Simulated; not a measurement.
Reaction (ligand exchange at a Ga–C bond): `N[CH2][GaH][SiH3]` + `[SiH3]S` → `[SiH3][S][GaH][SiH3]` + CH₃NH₂

Program: an electronic-structure code. Geometries: PBE0-D4/def2-TZVP. ΔE: electronic, gas phase. CCSD(T)/CBS adds triple-zeta CCSD(T) − MP2 to the extrapolated MP2 energy (def2 sets, frozen cores). Functionals use def2-TZVPP. B3LYP here is the variant with VWN-RPA as its local correlation; programs differ in this. For Ga outer-core shells are correlated without core-valence functions, which leaves a few kJ/mol of doubt a bond. Scalar relativity is left out up to krypton. Each species was taken in one conformer, which may not be the lowest.

```json
{"level": "PBE-D4", "ΔE (kcal/mol)": "-31.8", "difference from CCSD(T)/CBS": "0.4"}
{"level": "r2SCAN-D4", "ΔE (kcal/mol)": "-33.1", "difference from CCSD(T)/CBS": "-0.9"}
{"level": "PBE0-D4", "ΔE (kcal/mol)": "-32.7", "difference from CCSD(T)/CBS": "-0.5"}
{"level": "B3LYP-D4", "ΔE (kcal/mol)": "-32.5", "difference from CCSD(T)/CBS": "-0.3"}
{"level": "ωB97X-V", "ΔE (kcal/mol)": "-31.5", "difference from CCSD(T)/CBS": "0.7"}
{"level": "ωB97M-V", "ΔE (kcal/mol)": "-31.4", "difference from CCSD(T)/CBS": "0.8"}
{"level": "B2PLYP", "ΔE (kcal/mol)": "-32.4", "difference from CCSD(T)/CBS": "-0.2"}
{"level": "PBE", "ΔE (kcal/mol)": "-31.5", "difference from CCSD(T)/CBS": "0.7"}
{"level": "r2SCAN", "ΔE (kcal/mol)": "-33.0", "difference from CCSD(T)/CBS": "-0.8"}
{"level": "PBE0", "ΔE (kcal/mol)": "-32.3", "difference from CCSD(T)/CBS": "-0.1"}
{"level": "B3LYP", "ΔE (kcal/mol)": "-31.8", "difference from CCSD(T)/CBS": "0.4"}
{"level": "HF/def2-TZVPP", "ΔE (kcal/mol)": "-34.4", "difference from CCSD(T)/CBS": "-2.2"}
{"level": "MP2/def2-TZVPP", "ΔE (kcal/mol)": "-32.9", "difference from CCSD(T)/CBS": "-0.7"}
{"level": "SCS-MP2/def2-TZVPP", "ΔE (kcal/mol)": "-32.5", "difference from CCSD(T)/CBS": "-0.3"}
{"level": "CCSD/def2-TZVPP", "ΔE (kcal/mol)": "-31.7", "difference from CCSD(T)/CBS": "0.5"}
{"level": "CCSD(T)/def2-TZVPP", "ΔE (kcal/mol)": "-31.9", "difference from CCSD(T)/CBS": "0.3"}
{"level": "HF/def2-QZVPP", "ΔE (kcal/mol)": "-34.3", "difference from CCSD(T)/CBS": "-2.1"}
{"level": "MP2/def2-QZVPP", "ΔE (kcal/mol)": "-33.1", "difference from CCSD(T)/CBS": "-0.9"}
{"level": "SCS-MP2/def2-QZVPP", "ΔE (kcal/mol)": "-32.7", "difference from CCSD(T)/CBS": "-0.5"}
{"level": "HF/CBS(def2)", "ΔE (kcal/mol)": "-34.3", "difference from CCSD(T)/CBS": "-2.1"}
{"level": "MP2/CBS(def2)", "ΔE (kcal/mol)": "-33.3", "difference from CCSD(T)/CBS": "-1.1"}
{"level": "CCSD/CBS(def2)", "ΔE (kcal/mol)": "-32.0", "difference from CCSD(T)/CBS": "0.2"}
{"level": "CCSD(T)/CBS", "ΔE (kcal/mol)": "-32.2", "difference from CCSD(T)/CBS": "0"}
```

Largest T1 diagnostic among the species: 0.013.

In def2-TZVPP, CCSD(T) changes the Hartree–Fock value by +2.5 kcal/mol (the triples alone add −0.2 kcal/mol) and MP2 changes it by +1.5 kcal/mol. From PBE to PBE0 (25 % exact exchange), in def2-TZVPP and without D4, ΔE moves by −0.8 kcal/mol.

CCSD(T)/CBS has its own doubt, a few kJ/mol and more with outer-core shells, so smaller differences from it don't rank the levels.

Wall-clock times of runs on species here (6 to 12 atoms): PBE-D4/def2-TZVPP single point (4 runs), 1.1 to 2.8 s each; B3LYP-D4/def2-TZVPP single point (4 runs), 1.5 to 5.5 s each; B97M-V/def2-TZVPP single point (3 runs), 3.6 to 9 s each; wB97M-V/def2-TZVPP single point (4 runs), 4.1 to 13 s each; PBE0-D4/def2-TZVP vibrational analysis (3 runs), 25 s to 2.5 min each; CCSD(T)/def2-TZVPP single point (4 runs), 7 s to 3.3 min each. They ran on 2 to 4 threads of Arm Neoverse V2 (where recorded). Some hosts were shared with other jobs. The program was a development build.
